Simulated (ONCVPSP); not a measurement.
# Plane-wave convergence, ONCV potential for silicon

* Element: silicon (Si)
* Generator: ONCVPSP 4.0.1
* Type: optimised norm-conserving Vanderbilt (ONCV)
* Functional: BLYP
* Relativity: scalar-relativistic
* Frozen core: [Ne]
* Valence charge: 4
* Reference configuration: 3s2 3p1 (charge +1)
* Partial waves: 3s: rc 1.30 bohr, ncon 3, nbas 7, qcut 6.3 1/bohr, 2 projectors, debl 3.3 Ha; 3p: rc 1.65 bohr, ncon 4, nbas 7, qcut 4 1/bohr, 2 projectors, debl 2.4 Ha; d scattering state at 0.03 Ha: rc 1.65 bohr, ncon 4, nbas 8, qcut 5.9 1/bohr, 2 projectors, debl 1.2 Ha
* Local potential: polynomial inside 1.25 bohr (lpopt 5, dvloc0 6 Ha)
* Core correction: Teter function, fcfact 4.75, rcfact 1.35

For each optimised wave give the share of its norm inside rc, the residual kinetic energy above qcut (Ha) and the cutoffs (Ha) for errors of 10, 1, 0.1 and 0.01 mHa per electron.

```json
{"wave": "3s", "norm inside rc": "0.144", "residual KE": "2.7e-04", "10 mHa": "5.1", "1 mHa": "15.7", "0.1 mHa": "47.8", "0.01 mHa": "150.9"}
{"wave": "s projector 2", "norm inside rc": "0.075", "residual KE": "1.9e-03", "10 mHa": "12.8", "1 mHa": "24.1", "0.1 mHa": "129.7", "0.01 mHa": "152.7"}
{"wave": "3p", "norm inside rc": "0.204", "residual KE": "1.3e-04", "10 mHa": "2.3", "1 mHa": "3.6", "0.1 mHa": "8.9", "0.01 mHa": "47.1"}
{"wave": "p projector 2", "norm inside rc": "0.110", "residual KE": "7.5e-03", "10 mHa": "5.8", "1 mHa": "61.3", "0.1 mHa": "75.1", "0.01 mHa": "98.6"}
{"wave": "d projector 1", "norm inside rc": "0.173", "residual KE": "3.1e-04", "10 mHa": "9.3", "1 mHa": "14.7", "0.1 mHa": "30.7", "0.01 mHa": "81.3"}
{"wave": "d projector 2", "norm inside rc": "0.248", "residual KE": "2.2e-03", "10 mHa": "14.0", "1 mHa": "19.2", "0.1 mHa": "35.8", "0.01 mHa": "78.0"}
```

The occupied waves need 16 Ha and 48 Ha for 1 and 0.1 mHa. The cutoffs count occupied waves only; projector 2 of the p channel, the hardest unoccupied one, needs 61 Ha at the loose tolerance. Note: ghosts flagged at negative energy: s at -115.8 eV; GHOST(+) flags only above 600 eV. A true bound ghost makes a file unfit for plane-wave use.

The ONCVPSP run behind this took 2.6 s of wall time on one thread (processor not recorded).
